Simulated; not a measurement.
All-electron atom: the tellurium ion Te+ in [Kr] 4d10 5s2 5p3. Method: Dirac Kohn-Sham, LDA (Slater exchange, Perdew-Wang correlation), spin-unpolarised, spherical densities, point nucleus; open shells fill j = l - 1/2 first; computed with a radial shooting solver on a logarithmic mesh with Libxc functionals.

Spin-orbit splittings of the eigenvalues, e(l+1/2) - e(l-1/2), with zeta = 2 splitting/(2l+1) and mean radii in bohr:

| shell | occ. | splitting (eV) | zeta (eV) | <r> j=l-1/2 | <r> j=l+1/2 |
|---|---|---|---|---|---|
| 2p | 6 | 274.1 | 182.7 | 0.1009 | 0.1064 |
| 3p | 6 | 51.07 | 34.05 | 0.3126 | 0.3240 |
| 3d | 10 | 10.69 | 4.277 | 0.2949 | 0.2985 |
| 4p | 6 | 9.804 | 6.536 | 0.8014 | 0.8306 |
| 4d | 10 | 1.479 | 0.5915 | 0.9649 | 0.9773 |
| 5p | 3 | 0.9510 | 0.6340 | 2.412 | 2.512 |

The calculation behind this took 0.18 s (wall time) on one thread (processor not recorded).
